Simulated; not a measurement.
Ge3+, 29 electrons, occupied as [Ar] 3d10 4s1. Method: Dirac Kohn-Sham, PBEsol, spin-unpolarised, spherical densities, finite nucleus; Fermi nuclear charge, rms radius 4.0742 fm; computed with a radial shooting solver on a logarithmic mesh with Libxc functionals.

Unscreened Slater integrals over Kohn-Sham orbitals (cm^-1). Large and small components are both included. Empty in this configuration: 4p1/2.

| integral | value |
|---|---|
| F0(4s1/2,4s1/2) | 107110 |
| F0(4s1/2,3d5/2) | 135020 |
| G2(4s1/2,3d5/2) | 14223 |
| F0(4s1/2,3d3/2) | 135130 |
| G2(4s1/2,3d3/2) | 14043 |
| F0(4s1/2,3p3/2) | 136690 |
| G1(4s1/2,3p3/2) | 9436.3 |
| F0(4s1/2,4p1/2) | 99137 |
| G1(4s1/2,4p1/2) | 66690 |
| F0(3d5/2,3d5/2) | 279160 |
| F2(3d5/2,3d5/2) | 130390 |
| F4(3d5/2,3d5/2) | 81354 |
| F0(3d5/2,3d3/2) | 280080 |
| F2(3d5/2,3d3/2) | 130800 |
| G2(3d5/2,3d3/2) | 130600 |
| G4(3d5/2,3d3/2) | 81495 |
| F0(3d5/2,3p3/2) | 290430 |
| F2(3d5/2,3p3/2) | 137770 |
| G1(3d5/2,3p3/2) | 168780 |
| G3(3d5/2,3p3/2) | 103220 |
| F0(3d5/2,4p1/2) | 119240 |
| G3(3d5/2,4p1/2) | 9225.9 |
| F0(3d3/2,3d3/2) | 281010 |
| F2(3d3/2,3d3/2) | 131220 |
| F0(3d3/2,3p3/2) | 291400 |
| F2(3d3/2,3p3/2) | 138170 |
| G1(3d3/2,3p3/2) | 169070 |
| G3(3d3/2,3p3/2) | 103420 |
| F0(3d3/2,4p1/2) | 119320 |
| G1(3d3/2,4p1/2) | 10376 |
| F0(3p3/2,3p3/2) | 305020 |
| F2(3p3/2,3p3/2) | 152320 |
| F0(3p3/2,4p1/2) | 120440 |
| G2(3p3/2,4p1/2) | 6995.6 |
| F0(4p1/2,4p1/2) | 92928 |

Cost: the run behind this needed 0.14 s (wall time) on one thread (processor not recorded).
